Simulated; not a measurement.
Consider the ligand exchange at the In–O bond: `C#C[O][In]([CH3])[F]` + H₂Te → `[CH3][In]([F])[TeH]` + `C#CO`.

Isolated molecules relaxed with PBE0-D4/def2-TZVP; ΔE leaves out vibrations. CCSD(T)/CBS is the MP2 limit (def2-TZVPP, def2-QZVPP) plus CCSD(T) − MP2 in def2-TZVPP, frozen cores. This one scheme is used for every species. Functionals use def2-TZVPP. B3LYP here is the variant with VWN-RPA as its local correlation; programs differ in this. def2 core potentials past Kr. For In, Te outer-core shells are correlated without core-valence functions, which leaves a few kJ/mol of doubt a bond. One conformer a species, not always the lowest.

`C#C[O][In]([CH3])[F]`:

Cartesian coordinates in Å:
```
C 0.843 3.280 0.771
C 0.290 2.213 0.705
O -0.328 1.094 0.661
In 0.242 -0.545 -0.374
C -0.925 -2.307 -0.327
F 1.899 -0.152 -1.294
H 1.333 4.220 0.828
H -1.363 -2.464 -1.312
H -0.284 -3.151 -0.076
H -1.709 -2.189 0.418
```

H₂Te:

```xyz
3

Te    0.415    0.390   -0.529
H     0.007    0.648    1.055
H    -0.422   -1.038   -0.526
```

`[CH3][In]([F])[TeH]`:

Z-matrix (Å, degrees):
```
C
In 1 2.133
H 1 1.089 2 111.0
H 1 1.090 2 108.5 3 120.9
H 1 1.090 2 108.4 3 -121.0
F 2 1.964 1 114.2 3 177.5
Te 2 2.676 1 136.4 3 -2.6
H 7 1.657 2 88.6 1 -179.9
```

`C#CO`:

```xyz
5

C     0.842   -0.263   -0.678
C    -0.140    0.068   -0.079
O    -1.239    0.450    0.505
H     1.716   -0.558   -1.205
H    -1.179    0.302    1.456
```

```
          level  ΔE (kJ/mol)
          B3LYP        -67.3
        r2SCANh        -72.0
   MP2/def2-SVP        -67.2
 MP2/def2-TZVPP        -74.3
CCSD/def2-TZVPP        -67.8
  HF/def2-QZVPP        -66.4
  MP2/CBS(def2)        -81.1
 CCSD/CBS(def2)        -74.5
```

Task: What does CCSD(T)/CBS give? (Best estimate.)

Result: the program gave: -73.7 kJ/mol. The listed levels differ from it by 6.4, 1.7, 6.5, -0.6, 5.9, 7.3, -7.4, -0.8 kJ/mol.

Task: What do rigid-rotor, harmonic-oscillator terms from PBE0-D4/def2-TZVP frequencies (298.15 K, 1 bar) make of the CCSD(T)/CBS value? (Estimate.)

Result: Computed: ΔZPE = +12.0 kJ/mol, ΔH = -62.6 kJ/mol, ΔS = 2 J/(mol·K), ΔG = -63.2 kJ/mol. Modes under 50 cm⁻¹ make the entropy rough.

Largest T1 diagnostic among the species: 0.016.

At CCSD(T), def2-SVP lies +6.4 kJ/mol from the extrapolated value and def2-TZVPP +6.8 kJ/mol. Leaving LDA and LC-ωPBE aside and taking each functional with its dispersion term where it has one, the values, not all of them listed here, spread over 22.1 kJ/mol, from HSE06-D4 to B97M-V. LDA lies −5.5 kJ/mol from PBE without D4. From PBE to PBE0 (25 % exact exchange), in def2-TZVPP and without D4, ΔE moves by −6.4 kJ/mol.

CCSD(T)/CBS has its own doubt, a few kJ/mol and more with outer-core shells, so smaller differences from it don't rank the levels.

Wall times of runs on species here (3 to 10 atoms): HSE06-D4/def2-TZVPP single point, 0.35 s on 2 threads; LC-wPBE/def2-TZVPP single point (3 runs), 0.55 to 3.3 s each on 4 threads; B97M-V/def2-TZVPP single point (4 runs), 0.9 to 12 s each on 2 to 4 threads; PBE0-D4/def2-TZVP relaxation (4 runs), 1.4 s to 2.5 min each on 2 to 4 threads; MP2/def2-QZVPP single point (2 runs), 14 to 26 s each on 4 threads; CCSD(T)/def2-TZVPP single point (4 runs), 0.75 s to 7.7 min each on 2 to 4 threads. They ran on Arm Neoverse V1 or Arm Neoverse V2 (where recorded). Some hosts were shared with other jobs. The program was a development build.
